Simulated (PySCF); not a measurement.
Several structures and their simulated spectra, in scrambled order.

A. SMILES C=C1C=C/C1=C\CO
B. SMILES CC(C)O[Si@H]1C[C@@H](C#N)C1
C. SMILES C#C/C(=C\F)C(=O)NC
D. `C/C=C\c1ccoc1`
E. SMILES C=CCc1ccco1

Spectrum 1. ¹H NMR (400 MHz, computed): δ 8.28 (m, 1H), 6.04 (br, 1H), 3.29 (s, 1H), 3.21 (d, 3H). ¹³C{¹H} NMR (computed): δ 181.3 (CH), 162.3 (C), 106.7 (C), 99.0 (CH), 78.8 (C), 26.3 (CH3).

Spectrum 2. ¹H NMR (400 MHz, computed): δ 7.55 (m, 1H), 7.50 (m, 1H), 6.65 (d, 1H), 6.62 (m, 1H), 6.18 (m, 1H), 1.92 (d, 3H). ¹³C{¹H} NMR (computed): δ 147.0 (CH), 145.1 (CH), 133.2 (CH), 130.5 (C), 129.5 (CH), 119.7 (CH), 18.7 (CH3).

Spectrum 3. ¹H NMR (400 MHz, computed): δ 7.32 (d, 1H), 7.16 (d, 1H), 5.67 (t, 1H), 5.08 (m, 1H), 5.01 (m, 1H), 4.59 (d, 2H), 0.24 (br s, 1H). ¹³C{¹H} NMR (computed): δ 156.1 (C), 154.8 (CH), 151.8 (CH), 148.5 (C), 119.3 (CH), 101.0 (CH2), 65.9 (CH2).

Spectrum 4. ¹H NMR (400 MHz, computed): δ 7.37 (m, 1H), 6.64 (m, 1H), 6.43 (m, 1H), 6.11 (m, 1H), 5.39 (m, 1H), 5.19 (m, 1H), 3.51 (d, 2H). ¹³C{¹H} NMR (computed): δ 159.8 (C), 146.2 (CH), 144.8 (CH), 119.5 (CH2), 118.4 (CH), 115.0 (CH), 39.1 (CH2).

Spectrum 5. ¹H NMR (400 MHz, computed): δ 5.36 (m, 1H), 3.98 (sept, 1H), 2.41 (m, 1H), 2.05 (m, 2H), 1.92 (m, 2H), 1.31 (d, 6H). ¹³C{¹H} NMR (computed): δ 129.2 (C), 71.3 (CH), 30.3 (CH2), 27.7 (CH3), 13.4 (CH).

[PySCF: NMR shieldings at PBE0/pcSseg-1/GIAO; geometry from GFN2-xTB; relativity neglected; in vacuum; equivalent nuclei averaged; one computed conformer]

Referencing at the same level of theory: ¹H (31.72 ppm) and ¹³C (186.93 ppm) vs TMS. Splittings of carbon signals by F and P are missing where no couplings were computed. Where no couplings were computed, multiplicities follow the n + 1 count of equivalent neighbours, and m marks all less simple cases (inequivalent or close neighbours, rings, F or P nearby). Acid and N–H amide carbonyl carbons lie up to 10 ppm further downfield in solution (hydrogen bonding). Shifts are as computed. Against solution values, carbons near 30 ppm lie about +3 ppm off and those near 130 ppm about +5 ppm. Of 1211 compounds with measured shifts, 218 miss one by over three times the rms of a fit or turn the order of signals round; such compounds aren't used in these exercises. OH and NH positions are gas-phase values without hydrogen bonding to other molecules.

Q: Which spectrum belongs to which compound?

A: 1–C, 2–D, 3–A, 4–E, 5–B.

- Spectrum 1 (C): 6 ¹³C signals; δC 181.3 is a β carbon of a C=C–C=O unit; δC 162.3 is an amide carbonyl carbon.
- Spectrum 2 (D): 7 ¹³C signals; δC 133.2 is an alkene CH; δC 129.5 is an alkene CH.
- Spectrum 3 (A): 7 ¹³C signals; δC 156.1 is a fully substituted alkene carbon; δC 154.8 is an alkene CH.
- Spectrum 4 (E): 7 ¹³C signals; δC 146.2 is an alkene CH; δC 119.5 is a terminal =CH2 carbon.
- Spectrum 5 (B): 5 ¹³C signals; δC 129.2 is a nitrile carbon; δC 71.3 is an sp3 CH bonded to O.

Cost: 5 timed runs behind this (PBE0/pcSseg-1 NMR shielding; inputs of 15 to 23 atoms) needed 35 s to 1.9 min of wall time each (median 47 s), on one thread of Arm Neoverse N1 or Intel Xeon at 2.7 GHz (where recorded). Some hosts were shared with other jobs, which can slow a run.
